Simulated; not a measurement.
Consider the formal exchange of groups at the Se–Ga bond: `[GaH2][SeH]` + `O=CC[SiH3]` → `O=CC([SiH3])[SeH]` + `[GaH3]`.

Program: an electronic-structure code. Geometries: PBE0-D4/def2-TZVP. ΔE: electronic, gas phase. CCSD(T)/CBS is the MP2 limit (def2-TZVPP, def2-QZVPP) plus CCSD(T) − MP2 in def2-TZVPP, frozen cores. DFT in def2-TZVPP. For Ga, Se outer-core shells are correlated without core-valence functions, which leaves a few kJ/mol of doubt a bond. Scalar relativity is left out up to krypton. One conformer a species, not always the lowest.

**Question.** Is it downhill or uphill in electronic energy at CCSD(T)/CBS, and by how much? (Best estimate.)

**Answer.** The program gave: Uphill: ΔE = +1.69 eV.

**Question.** What do these levels give: PBE-D4, PBE0-D4, ωB97X-V, B2PLYP, r2SCAN, HF/def2-TZVPP, MP2/def2-TZVPP, CCSD(T)/def2-TZVPP, HF/def2-QZVPP, SCS-MP2/def2-QZVPP, HF/CBS(def2), MP2/CBS(def2)? (Estimate.)

**Answer.** Computed: PBE-D4 1.61, PBE0-D4 1.68, ωB97X-V 1.67, B2PLYP 1.72, r2SCAN 1.71, HF/def2-TZVPP 1.93, MP2/def2-TZVPP 1.63, CCSD(T)/def2-TZVPP 1.67, HF/def2-QZVPP 1.91, SCS-MP2/def2-QZVPP 1.66, HF/CBS(def2) 1.91, MP2/CBS(def2) 1.66 eV.

Largest T1 diagnostic among the species: 0.014.

The D4 term adds −0.10 eV with B3LYP and −0.05 eV with PBE0; it sums over pairs of atoms, weighted by their polarisabilities, and B3LYP, whose exchange is more repulsive, gets the larger term. From PBE to PBE0 (25 % exact exchange), in def2-TZVPP and without D4, ΔE moves by +0.07 eV.

B3LYP here is the variant with VWN-RPA as its local correlation; programs differ in this.

Wall-clock times of runs on species here (4 to 11 atoms): PBE-D4/def2-TZVPP single point (4 runs), 0.8 to 3.6 s each; wB97X-V/def2-TZVPP single point (4 runs), 2 to 11 s each; MP2/def2-QZVPP single point (3 runs), 11 to 34 s each; CCSD(T)/def2-TZVPP single point (4 runs), 2.8 s to 5.5 min each. They ran on 2 to 4 threads of Arm Neoverse V1 (where recorded). Some hosts were shared with other jobs. The program was a development build.
